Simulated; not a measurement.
Values are calculated unless marked as measured or tabulated.
Isoelectronic series with 59 electrons, all held in the configuration [Xe] 4f3 6s2, which need not be the ground one along the series. Level of theory: scalar-relativistic Kohn-Sham, LDA (Slater exchange, Perdew-Wang correlation), spin-polarised, spherical densities, point nucleus; open shells are filled with parallel spins first (spin-orbit coupling, left out, can overturn this in heavy ions) (a radial shooting solver on a logarithmic mesh with Libxc functionals). Total energies (hartree) and orbital eigenvalues (hartree) (* marks an orbital that is empty in some or all of the ions):

| ion | E (hartree) | 4f down* | 4f up | 6s down |
|---|---|---|---|---|
| Pr | -9230.6517 | -0.01164 | -0.07346 | -0.12832 |
| Ho8+ | -12582.9886 | -6.96974 | -7.09610 | -3.23525 |
| Re16+ | -16556.0982 | -18.75860 | -18.93053 | -8.67825 |
| Bi24+ | -21194.9598 | -34.77144 | -34.98549 | -16.29673 |
| Pa32+ | -26562.9048 | -54.86291 | -55.11752 | -26.14918 |
| Es40+ | -32750.0553 | -78.96879 | -79.26310 | -38.38493 |
| Bh48+ | -39892.0554 | -107.0504 | -107.3839 | -53.25304 |
| Mc56+ | -48213.6824 | -139.0723 | -139.4445 | -71.16712 |

4f down drops below 6s down between Pr and Ho8+.

Cost: 8 timed runs behind this took 0.21 to 0.24 s of wall time each (median 0.23 s), on one thread (processor not recorded).
